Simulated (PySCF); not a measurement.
An unknown shows these calculated signals:

¹H NMR (500 MHz, computed): δ 5.08 (d, J = 57.6 Hz, 2H), 3.95 (q, J = 8.3 Hz, 2H).

¹³C{¹H} NMR (computed): δ 115.1 (C, q, J = 345.0 Hz), 90.0 (CH2, dd, J = 287.2, 4.4 Hz), 59.2 (CH2, qd, J = 38.9, 6.7 Hz).

- spin–spin couplings from B3LYP/pcJ-1 (spin–dipole term only in couplings to heteroatoms)
- geometry from PBE0-D3(BJ)/def2-SVP
- shielding tensors at HF/pcSseg-2 (GIAO)
- program: PySCF 2.14.0 with density-fitted response routines
- no solvent, non-relativistic Hamiltonian, fast rotation and ring inversion assumed for equivalent nuclei, a single conformation

Chemical shifts δ = σref − σ; ¹H (31.68 ppm) and ¹³C (191.47 ppm) against TMS, all at this level.

**Question.** Which of these does the molecule contain: a non-aromatic C=C double bond, a three-membered ring, an aldehyde, a CF3 group?

**Answer.** 
- A non-aromatic C=C double bond: no.
- A three-membered ring: no.
- An aldehyde: no.
- A CF3 group: yes (δC 115.1).

The data belong to SMILES C(OB(OCF)F)C(F)(F)F, C3H4BF5O2; they needn't prove each group on their own.

Carbon signals by region: 1 in the sp2 and nitrile region (100–160 ppm), 2 at 50–100 ppm.

C–F couplings over four or more bonds (about 3 Hz to the para carbon of a fluoroarene) are left out. Common functionals overestimate the size of one-bond C–F couplings by tens of Hz; these are unscaled. Multiplet labels drop couplings under 1 Hz and merge nearly equal ones. Shifts are as computed, not scaled to solution data. Of 1328 compounds with measured shifts, 309 miss one by over three times the rms of a fit or turn the order of signals round; such compounds aren't used in these exercises. Signals without a measured value on file couldn't be tested in this way.

Wall time of the runs with 15 atoms in the input: HF/pcSseg-2 NMR shielding, 74 s; B3LYP/pcJ-1 indirect spin-spin coupling, 2.1 min. They ran on 2 threads of Intel Xeon Platinum 8259CL. This isn't a like-for-like benchmark. The hosts were shared with other jobs, which can slow a run.
